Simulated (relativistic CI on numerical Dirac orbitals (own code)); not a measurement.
## Calculated levels, At⁴⁴⁺

These numbers are calculated, not measured: Dirac-Coulomb-Breit CI, separate exchange-only KLI orbitals for each configuration, model QED (radiative potential, 1s self-energy scaled to tabulated hydrogen-like ionisation energies), unscaled Slater integrals (own radial code, finite nucleus).

Configurations in the expansion (outside the closed core [Ar] 3d10): 4s²4p⁶4d⁵, 4s²4p⁶4d⁴4f, 4s²4p⁵4d⁶, 4s4p⁶4d⁵4f, 4p⁶4d⁷, 4p⁵4d⁸, 4s²4p⁶4d³5s², 4s²4p⁶4d²4f5s², 4s4p⁶4d³4f5s². Double excitations out of closed p, d and f shells are left out; levels of such configurations are missing from the list, as are those of other unlisted configurations, and high levels can miss mixing partners.

The lowest level is 4s²4p⁶4d⁵ ²D5/2, with 25 % of that term; Hund's rules for 4s²4p⁶4d⁵ give ⁶S with J = 5/2, of which the calculation keeps J, while another term leads.

```
No.  Configuration  Term     J  E (cm⁻¹)    %  Lifetime (s)   jj configuration (%)
  1      4s²4p⁶4d⁵    ²D   5/2         0   25                           4d5/2 (97)
  2      4s²4p⁶4d⁵    ⁶S   5/2    247708   35      2.00e-06   4d3/2^3 4d5/2^2 (95)
  3      4s²4p⁶4d⁵    ⁴G   7/2    297030   32      4.11e-06   4d3/2^3 4d5/2^2 (99)
  4      4s²4p⁶4d⁵    ⁴D   3/2    303396   39      1.84e-06   4d3/2^3 4d5/2^2 (99)
  5      4s²4p⁶4d⁵    ²H  11/2    305880   45                 4d3/2^3 4d5/2^2 (99)
  6      4s²4p⁶4d⁵    ²G   9/2    325898   32      2.15e-03   4d3/2^3 4d5/2^2 (98)
  7      4s²4p⁶4d⁵    ²D   5/2    340673   34      7.20e-05   4d3/2^3 4d5/2^2 (96)
  8      4s²4p⁶4d⁵    ⁴P   1/2    354582   40      2.90e-04   4d3/2^3 4d5/2^2 (94)
  9      4s²4p⁶4d⁵    ²F   7/2    358628   40      7.75e-05   4d3/2^3 4d5/2^2 (98)
 10      4s²4p⁶4d⁵    ²D   3/2    426001   63      2.05e-05   4d3/2^3 4d5/2^2 (93)
 11      4s²4p⁶4d⁵    ⁶S   5/2    540617   35      9.45e-07   4d3/2^2 4d5/2^3 (94)
 12      4s²4p⁶4d⁵    ⁴D   7/2    577597   52      1.69e-06   4d3/2^2 4d5/2^3 (99)
 13      4s²4p⁶4d⁵    ⁴G  11/2    582300   50      2.52e-06   4d3/2^2 4d5/2^3 (99)
 14      4s²4p⁶4d⁵    ⁴G   9/2    589648   63      2.52e-06   4d3/2^2 4d5/2^3 (98)
 15      4s²4p⁶4d⁵    ⁴D   1/2    605211   78      1.36e-06   4d3/2^2 4d5/2^3 (98)
 16      4s²4p⁶4d⁵    ²I  13/2    606396  100      1.25e-05  4d3/2^2 4d5/2^3 (100)
 17      4s²4p⁶4d⁵    ⁴P   3/2    611955   53      9.75e-07   4d3/2^2 4d5/2^3 (98)
 18      4s²4p⁶4d⁵    ²F   5/2    617500   42      1.76e-06   4d3/2^2 4d5/2^3 (98)
 19      4s²4p⁶4d⁵    ²H   9/2    640306   52      1.49e-06  4d3/2^2 4d5/2^3 (100)
 20      4s²4p⁶4d⁵    ²G   7/2    651376   61      4.91e-06  4d3/2^2 4d5/2^3 (100)
 21      4s²4p⁶4d⁵    ⁴F   5/2    655379   65      1.41e-06   4d3/2^2 4d5/2^3 (99)
 22      4s²4p⁶4d⁵    ²D   3/2    660914   84      3.55e-06   4d3/2^2 4d5/2^3 (93)
 23      4s²4p⁶4d⁵    ⁴P   1/2    683355   45      1.87e-06   4d3/2^2 4d5/2^3 (89)
 24      4s²4p⁶4d⁵    ²G   7/2    685206   48      2.72e-06   4d3/2^2 4d5/2^3 (97)
 25      4s²4p⁶4d⁵    ²G   9/2    719668   80      4.90e-06   4d3/2^2 4d5/2^3 (98)
 26      4s²4p⁶4d⁵    ²P   3/2    778575   74      4.64e-06   4d3/2^2 4d5/2^3 (98)
 27      4s²4p⁶4d⁵    ²D   5/2    793857   80      2.68e-06   4d3/2^2 4d5/2^3 (95)
 28      4s²4p⁶4d⁵    ⁴P   5/2    875892   34      6.14e-07     4d3/2 4d5/2^4 (96)
 29      4s²4p⁶4d⁵    ²F   7/2    913817   29      8.93e-07     4d3/2 4d5/2^4 (99)
 30      4s²4p⁶4d⁵    ²H  11/2    923096   55      1.14e-06    4d3/2 4d5/2^4 (100)
 31      4s²4p⁶4d⁵    ⁴D   3/2    924427   31      7.19e-07     4d3/2 4d5/2^4 (99)
 32      4s²4p⁶4d⁵    ²G   9/2    950121   53      1.26e-06     4d3/2 4d5/2^4 (98)
 33      4s²4p⁶4d⁵    ²D   5/2    969572   60      1.13e-06     4d3/2 4d5/2^4 (95)
 34      4s²4p⁶4d⁵    ²G   7/2    981319   51      1.25e-06     4d3/2 4d5/2^4 (98)
 35      4s²4p⁶4d⁵    ²P   1/2   1010549   48      1.21e-06     4d3/2 4d5/2^4 (93)
 36      4s²4p⁶4d⁵    ²D   3/2   1074939   74      9.45e-07     4d3/2 4d5/2^4 (96)
 37      4s²4p⁶4d⁵    ²D   5/2   1244790   38      5.23e-07           4d5/2^5 (97)
 38     4p⁵4d⁶(3F)   ⁴G°  11/2   1888268   41      1.00e-10   4p3/2^3 4d5/2^2 (93)
 39      4d⁴(3P)4f   ⁴G°   5/2   1912407   20      1.10e-10     4d3/2^4 4f5/2 (70)
 40     4p⁵4d⁶(3P)   ⁴D°   7/2   1914961   33      2.99e-11   4p3/2^3 4d5/2^2 (81)
 41     4p⁵4d⁶(1D)   ²D°   5/2   1923164   25      9.95e-11   4p3/2^3 4d5/2^2 (78)
 42     4p⁵4d⁶(3F)   ⁴F°   9/2   1937334   40      9.49e-11   4p3/2^3 4d5/2^2 (94)
 43     4p⁵4d⁶(1D)   ²P°   1/2   1976732   39      9.92e-11   4p3/2^3 4d5/2^2 (94)
 44     4p⁵4d⁶(3P)   ⁴D°   7/2   2016437   33      2.99e-11   4p3/2^3 4d5/2^2 (82)
 45     4p⁵4d⁶(3F)   ²D°   5/2   2037214   13      3.79e-12   4p3/2^3 4d5/2^2 (52)
```

Energies count from the lowest computed level; ° marks odd parity; lifetimes are radiative, by E1, M1, E2, M2, E3 decay to levels of this space only; some are left blank where a channel outside the calculation adds to the decay or the decay crosses a small, uncertain gap. Percentages are summed over parent terms; the parents shown are those of the largest component, closed shells are left out there. Filled j subshells are mostly left out of the jj labels.

The mean weight of the leading LS term, summed over parents, in these 45 levels is 48 %, and that of the leading jj configuration (from the same eigenvectors) 94 %, so jj coupling describes them better and the LS labels are nominal.

At this charge energies of transitions that change n are usually good to better than 1 %, and those within a shell (Δn = 0) to a few per cent.

LS names give the leading component of a level, which can be under half, so a name can repeat, a term be missing and a line seem to break the LS rules.

Timing: the calculation behind this took 1.1 s of wall time on one thread of Arm Neoverse V2. The host was shared with other jobs.
